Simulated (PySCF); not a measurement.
Assigning NMR signals

Geometry:
| atom | x (Å) | y (Å) | z (Å) |
| --- | --- | --- | --- |
| C1 | 2.678 | -1.578 | 0.439 |
| O2 | 1.307 | -1.298 | 0.565 |
| Si3 | 0.499 | 0.081 | 0.784 |
| C4 | -1.285 | -0.294 | 0.333 |
| Si5 | -1.528 | -0.752 | -1.515 |
| Si6 | -2.464 | 1.096 | 0.899 |
| C7 | 1.237 | 1.375 | -0.482 |
| F8 | 0.464 | 2.455 | -0.712 |
| F9 | 1.483 | 0.833 | -1.696 |
| F10 | 2.429 | 1.863 | -0.062 |
| H11 | 2.774 | -2.627 | 0.162 |
| H12 | 3.191 | -1.400 | 1.385 |
| H13 | 3.132 | -0.956 | -0.335 |
| H14 | 0.796 | 0.715 | 2.073 |
| H15 | -1.557 | -1.182 | 0.909 |
| H16 | -1.362 | 0.440 | -2.345 |
| H17 | -2.896 | -1.260 | -1.662 |
| H18 | -0.588 | -1.799 | -1.920 |
| H19 | -2.200 | 2.333 | 0.175 |
| H20 | -3.844 | 0.660 | 0.665 |
| H21 | -2.275 | 1.313 | 2.338 |

Theory: GFN2-xTB structure, shieldings: GIAO PBE0/pcSseg-1, in PySCF 2.14 (one averaged value for each set of equivalent atoms, single conformer, no solvent model, no relativistic terms).

Referencing at the same level of theory: 13C (σref 186.93), 1H (σref 31.72) vs TMS.

Q: Assign these signals to the numbered atoms. 13C{1H} NMR (computed): δ 138.4, 54.8, -14.3.

A: 
138.4 → C7, CF3 carbon: 3 electronegative neighbours deshield it
54.8 → C1, methyl carbon bonded to O: deshielded by the electronegative neighbour
-14.3 → C4, sp3 CH bonded to 3 Si: an electropositive neighbour leaves it electron-rich and shielded

Q: Assign these signals to the numbered atoms. 1H NMR (400 MHz, computed): δ 5.04 (m, 1H), 4.19 (d, 3H), 4.06 (d, 3H), 3.98 (s, 3H), -0.52 (m, 1H).

A: 
| δ (ppm) | atoms | environment | reason |
| --- | --- | --- | --- |
| 5.04 | H14 | hydrogen on a silicon bonded to 2 C, O | – |
| 4.19 | H16/H17/H18 | hydrogen on a silicon bonded to C | – |
| 4.06 | H19/H20/H21 | hydrogen on a silicon bonded to C | – |
| 3.98 | H11/H12/H13 | hydrogen on a methyl carbon bonded to O | its carbon carries O, which withdraws density |
| -0.52 | H15 | hydrogen on an sp3 CH bonded to 3 Si | an electropositive neighbour shields it, as in TMS itself |

H19/H20/H21 and H11/H12/H13 lie closer than the usual error of such a calculation, so a measured spectrum could show them in the other order.

Splittings by 19F in the carbon and heteronuclear signals aren't shown, as no couplings were computed. Shifts are as computed. Against solution values, carbons near 30 ppm lie about +3 ppm off and those near 130 ppm about +5 ppm. Of 1211 compounds with measured shifts, 218 miss one by over three times the rms of a fit or turn the order of signals round; such compounds aren't used in these exercises. No couplings were computed; multiplicities are counted from neighbouring protons, with m where these are inequivalent, close in shift, in a saturated or five-membered ring or joined by F or P, and br s for small geminal =CH2 splittings.

The PBE0/pcSseg-1 NMR shielding run behind this (21 atoms in its input) took 2.3 min (wall time) on one thread of Arm Neoverse N1, with a peak memory of 1.1 GiB. The host was shared with other jobs.
